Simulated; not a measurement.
CuCClO⁺, that is Cu(CO)Cl with one electron fewer. Total charge 1; doublet. Geometry r2SCAN-D4/def2-TZVP, that of the neutral singlet.

```xyz
4

Cu    0.488   -0.426    0.090
C    -0.834    0.728   -0.154
O    -1.680    1.466   -0.311
Cl    2.026   -1.769    0.375
```

(1) Estimate the α-spin orbital energies around the gap (eV) with PBE-D4/def2-TZVP, r2SCAN-D4/def2-TZVP, PBE0-D4/def2-TZVP.

## Answers

(1) 
```csv
orbital,PBE-D4/def2-TZVP,r2SCAN-D4/def2-TZVP,PBE0-D4/def2-TZVP
HOMO−5,-15.67,-15.97,-17.46
HOMO−4,-14.95,-15.32,-16.78
HOMO−3,-14.76,-15.00,-16.77
HOMO−2,-14.75,-14.99,-16.68
HOMO−1,-14.09,-14.40,-15.69
HOMO,-14.06,-14.23,-15.56
LUMO,-9.15,-8.94,-7.90
LUMO+1,-9.04,-8.83,-7.82
LUMO+2,-6.43,-6.02,-5.32
LUMO+3,-4.40,-3.92,-3.12
LUMO+4,-4.16,-3.67,-2.88
LUMO+5,-3.47,-2.74,-2.67
β HOMO,-13.83,-14.08,-15.37
β LUMO,-13.70,-13.48,-12.53
```

Run times: 3 timed runs behind this (inputs of 4 atoms) took 7.5 to 65 s of wall time each, on 4 threads of Arm Neoverse V2. The hosts were shared, and the program was a development build.
